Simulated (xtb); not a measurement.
xtb input (GFN2-xTB):

```bash
xtb mol.xyz --gfn 2 --sp --chrg 1 --uhf 0
```
mol.xyz:
```
2

Hg    -0.00000000    -0.00000000    -0.39797072
Cl     0.00000000     0.00000000     1.87280339
```

Output:

```
-----------------------------------------------------------
     |                   =====================                   |
     |                           x T B                           |
     |                   =====================                   |
     |                         S. Grimme                         |
     |          Mulliken Center for Theoretical Chemistry        |
     |                    University of Bonn                     |
      -----------------------------------------------------------

   xtb is free software: you can redistribute it and/or modify it under
   the terms of the GNU Lesser General Public License as published by
   the Free Software Foundation, either version 3 of the License, or
   (at your option) any later version.

   xtb is distributed in the hope that it will be useful,
   but WITHOUT ANY WARRANTY; without even the implied warranty of
   MERCHANTABILITY or FITNESS FOR A PARTICULAR PURPOSE.  See the
   GNU Lesser General Public License for more details.

   Cite this work as:
   * C. Bannwarth, E. Caldeweyher, S. Ehlert, A. Hansen, P. Pracht,
     J. Seibert, S. Spicher, S. Grimme, WIREs Comput. Mol. Sci., 2020, 11,
     e01493. DOI: 10.1002/wcms.1493

   for GFN2-xTB:
   * C. Bannwarth, S. Ehlert and S. Grimme., J. Chem. Theory Comput., 2019,
     15, 1652-1671. DOI: 10.1021/acs.jctc.8b01176
   for GFN1-xTB:
   * S. Grimme, C. Bannwarth, P. Shushkov, J. Chem. Theory Comput., 2017,
     13, 1989-2009. DOI: 10.1021/acs.jctc.7b00118
   for GFN0-xTB:
   * P. Pracht, E. Caldeweyher, S. Ehlert, S. Grimme, ChemRxiv, 2019, preprint.
     DOI: 10.26434/chemrxiv.8326202.v1
   for GFN-FF:
   * S. Spicher and S. Grimme, Angew. Chem. Int. Ed., 2020, 59, 15665-15673.
     DOI: 10.1002/anie.202004239

   for ALPB and GBSA implicit solvation:
   * S. Ehlert, M. Stahn, S. Spicher, S. Grimme, J. Chem. Theory Comput.,
     2021, 17, 4250-4261. DOI: 10.1021/acs.jctc.1c00471

   for ddCOSMO and CPCM-X implicit solvation:
   * M. Stahn, S. Ehlert, S. Grimme, J. Phys. Chem. A,
     2023, XX, XXXX-XXXX. DOI: 10.1021/acs.jpca.3c04382

   for DFT-D4:
   * E. Caldeweyher, C. Bannwarth and S. Grimme, J. Chem. Phys., 2017,
     147, 034112. DOI: 10.1063/1.4993215
   * E. Caldeweyher, S. Ehlert, A. Hansen, H. Neugebauer, S. Spicher,
     C. Bannwarth and S. Grimme, J. Chem. Phys., 2019, 150, 154122.
     DOI: 10.1063/1.5090222
   * E. Caldeweyher, J.-M. Mewes, S. Ehlert and S. Grimme, Phys. Chem. Chem. Phys.
     2020, 22, 8499-8512. DOI: 10.1039/D0CP00502A

   for sTDA-xTB:
   * S. Grimme and C. Bannwarth, J. Chem. Phys., 2016, 145, 054103.
     DOI: 10.1063/1.4959605

   in the mass-spec context:
   * V. Asgeirsson, C. Bauer and S. Grimme, Chem. Sci., 2017, 8, 4879.
     DOI: 10.1039/c7sc00601b
   * J. Koopman and S. Grimme, ACS Omega 2019, 4, 12, 15120-15133.
     DOI: 10.1021/acsomega.9b02011

   for metadynamics refer to:
   * S. Grimme, J. Chem. Theory Comput., 2019, 155, 2847-2862
     DOI: 10.1021/acs.jctc.9b00143

   for SPH calculations refer to:
   * S. Spicher and S. Grimme, J. Chem. Theory Comput., 2021, 17, 1701-1714
     DOI: 10.1021/acs.jctc.0c01306

   for ONIOM refer to:
   * C. Plett, A. Katbashev, S. Ehlert, S. Grimme, M. Bursch,
     Phys. Chem. Chem. Phys., 2023, 25, 17860-17868. DOI: 10.1039/D3CP02178E

   for DIPRO refer to:
   * J. Kohn, N. Gildemeister, S. Grimme, D. Fazzi, A. Hansen,
     J. Chem. Phys., 2023, just accepted.

   for PTB refer to:
   * S. Grimme, M. Mueller, A. Hansen, J. Chem. Phys., 2023, 158, 124111.
     DOI: 10.1063/5.0137838

   with help from (in alphabetical order)
   P. Atkinson, C. Bannwarth, F. Bohle, G. Brandenburg, E. Caldeweyher
   M. Checinski, S. Dohm, S. Ehlert, S. Ehrlich, I. Gerasimov, C. Hölzer
   A. Katbashev, J. Kohn, J. Koopman, C. Lavigne, S. Lehtola, F. März, M. Müller,
   F. Musil, H. Neugebauer, J. Pisarek, C. Plett, P. Pracht, F. Pultar,
   J. Seibert, P. Shushkov, S. Spicher, M. Stahn, M. Steiner, T. Strunk,
   J. Stückrath, T. Rose, and J. Unsleber

   ID    Z sym.   atoms
    1   80 Hg     1
    2   17 Cl     2

           -------------------------------------------------
          |                Calculation Setup                |
           -------------------------------------------------

           -------------------------------------------------
          |                 G F N 2 - x T B                 |
           -------------------------------------------------

        Reference                      10.1021/acs.jctc.8b01176
      * Hamiltonian:
        H0-scaling (s, p, d)           1.850000    2.230000    2.230000
        zeta-weighting                 0.500000
      * Dispersion:
        s8                             2.700000
        a1                             0.520000
        a2                             5.000000
        s9                             5.000000
      * Repulsion:
        kExp                           1.500000    1.000000
        rExp                           1.000000
      * Coulomb:
        alpha                          2.000000
        third order                    shell-resolved
        anisotropic                    true
        a3                             3.000000
        a5                             4.000000
        cn-shift                       1.200000
        cn-exp                         4.000000
        max-rad                        5.000000

          ...................................................
          :                      SETUP                      :
          :.................................................:
          :  # basis functions                  14          :
          :  # atomic orbitals                  13          :
          :  # shells                            5          :
          :  # electrons                         8          :
          :  max. iterations                   250          :
          :  Hamiltonian                  GFN2-xTB          :
          :  restarted?                      false          :
          :  GBSA solvation                  false          :
          :  PC potential                    false          :
          :  electronic temp.          300.0000000     K    :
          :  accuracy                    1.0000000          :
          :  -> integral cutoff          0.2500000E+02      :
          :  -> integral neglect         0.1000000E-07      :
          :  -> SCF convergence          0.1000000E-05 Eh   :
          :  -> wf. convergence          0.1000000E-03 e    :
          :  Broyden damping             0.4000000          :
          :  net charge                          1          :
          :  unpaired electrons                  0          :
          ...................................................

 iter      E             dE          RMSdq      gap      omega  full diag
   1     -4.7343255 -0.473433E+01  0.259E+01    1.25       0.0  T
   2     -4.8203518 -0.860263E-01  0.121E+01    2.37       1.0  T
   3     -4.8226621 -0.231031E-02  0.938E+00    1.69       1.0  T
   4     -4.8321430 -0.948092E-02  0.242E+00    2.16       1.0  T
   5     -4.8342931 -0.215010E-02  0.839E-01    1.93       1.0  T
   6     -4.8349582 -0.665106E-03  0.520E-02    2.01       1.4  T
   7     -4.8349585 -0.300379E-06  0.364E-02    2.01       1.9  T
   8     -4.8349588 -0.240977E-06  0.341E-02    2.01       2.1  T
   9     -4.8349593 -0.500954E-06  0.216E-02    2.01       3.3  T
  10     -4.8349597 -0.372675E-06  0.772E-04    2.01      91.6  T
  11     -4.8349597 -0.337621E-09  0.348E-04    2.01     203.3  T

   *** convergence criteria satisfied after 11 iterations ***

         #    Occupation            Energy/Eh            Energy/eV
      -------------------------------------------------------------
         1        2.0000           -1.3150591             -35.7846
         2        2.0000           -0.8216319             -22.3577
         3        2.0000           -0.7329409             -19.9443
         4        2.0000           -0.7329409             -19.9443 (HOMO)
         5                         -0.6590942             -17.9349 (LUMO)
         6                         -0.3485631              -9.4849
         7                         -0.3485631              -9.4849
         8                         -0.2733651              -7.4386
         9                         -0.2733651              -7.4386
       ...                                ...                  ...
        13                         -0.0488842              -1.3302
      -------------------------------------------------------------
                  HL-Gap            0.0738467 Eh            2.0095 eV
             Fermi-level           -0.6960176 Eh          -18.9396 eV

 SCC (total)                   0 d,  0 h,  0 min,  0.004 sec
 SCC setup                      ...        0 min,  0.000 sec (  3.962%)
 Dispersion                     ...        0 min,  0.000 sec (  1.573%)
 classical contributions        ...        0 min,  0.000 sec (  0.708%)
 integral evaluation            ...        0 min,  0.001 sec ( 16.401%)
 iterations                     ...        0 min,  0.002 sec ( 56.352%)
 molecular gradient             ...        0 min,  0.001 sec ( 14.516%)
 printout                       ...        0 min,  0.000 sec (  5.800%)

         :::::::::::::::::::::::::::::::::::::::::::::::::::::
         ::                     SUMMARY                     ::
         :::::::::::::::::::::::::::::::::::::::::::::::::::::
         :: total energy              -4.833550963306 Eh    ::
         :: gradient norm              0.012941423398 Eh/a0 ::
         :: HOMO-LUMO gap              2.009470211028 eV    ::
         ::.................................................::
         :: SCC energy                -4.834959661401 Eh    ::
         :: -> isotropic ES            0.173797673071 Eh    ::
         :: -> anisotropic ES         -0.004105659348 Eh    ::
         :: -> anisotropic XC         -0.002556631053 Eh    ::
         :: -> dispersion             -0.000821508232 Eh    ::
         :: repulsion energy           0.001408698095 Eh    ::
         :: add. restraining           0.000000000000 Eh    ::
         :: total charge               1.000000000000 e     ::
         :::::::::::::::::::::::::::::::::::::::::::::::::::::

           -------------------------------------------------
          |                Property Printout                |
           -------------------------------------------------

    * Orbital Energies and Occupations

         #    Occupation            Energy/Eh            Energy/eV
      -------------------------------------------------------------
         1        2.0000           -1.3150591             -35.7846
         2        2.0000           -0.8216319             -22.3577
         3        2.0000           -0.7329409             -19.9443
         4        2.0000           -0.7329409             -19.9443 (HOMO)
         5                         -0.6590942             -17.9349 (LUMO)
         6                         -0.3485631              -9.4849
         7                         -0.3485631              -9.4849
         8                         -0.2733651              -7.4386
         9                         -0.2733651              -7.4386
        10                         -0.2722715              -7.4089
        11                         -0.2692334              -7.3262
        12                         -0.2692334              -7.3262
        13                         -0.0488842              -1.3302
      -------------------------------------------------------------
                  HL-Gap            0.0738467 Eh            2.0095 eV
             Fermi-level           -0.6960176 Eh          -18.9396 eV

     #   Z          covCN         q      C6AA      α(0)
     1  80 Hg       0.818     0.595   305.110    33.814
Note: The following floating-point exceptions are signalling: IEEE_DENORMAL
normal termination of xtb
     2  17 Cl       0.818     0.405    87.796    14.334

 Mol. C6AA /au·bohr⁶  :        715.250910
 Mol. C8AA /au·bohr⁸  :      55151.720105
 Mol. α(0) /au        :         48.147965

Wiberg/Mayer (AO) data.
largest (>0.10) Wiberg bond orders for each atom

 ---------------------------------------------------------------------------
     #   Z sym  total        # sym  WBO       # sym  WBO       # sym  WBO
 ---------------------------------------------------------------------------
     1  80 Hg   1.343 --     2 Cl   1.343
     2  17 Cl   1.343 --     1 Hg   1.343
 ---------------------------------------------------------------------------

Topologies differ in total number of bonds
Writing topology from bond orders to xtbtopo.mol

molecular dipole:
                 x           y           z       tot (Debye)
 q only:        0.000       0.000       0.985
   full:       -0.000      -0.000       0.594       1.511
molecular quadrupole (traceless):
                xx          xy          yy          xz          yz          zz
 q only:       -2.704       0.000      -2.704       0.000       0.000       5.408
  q+dip:       -3.792       0.000      -3.792      -0.000       0.000       7.584
   full:       -3.097      -0.000      -3.097      -0.000      -0.000       6.193

           -------------------------------------------------
          | TOTAL ENERGY               -4.833550963306 Eh   |
          | GRADIENT NORM               0.012941423398 Eh/α |
          | HOMO-LUMO GAP               2.009470211028 eV   |
           -------------------------------------------------

------------------------------------------------------------------------
------------------------------------------------------------------------
 total:
 SCF:
```
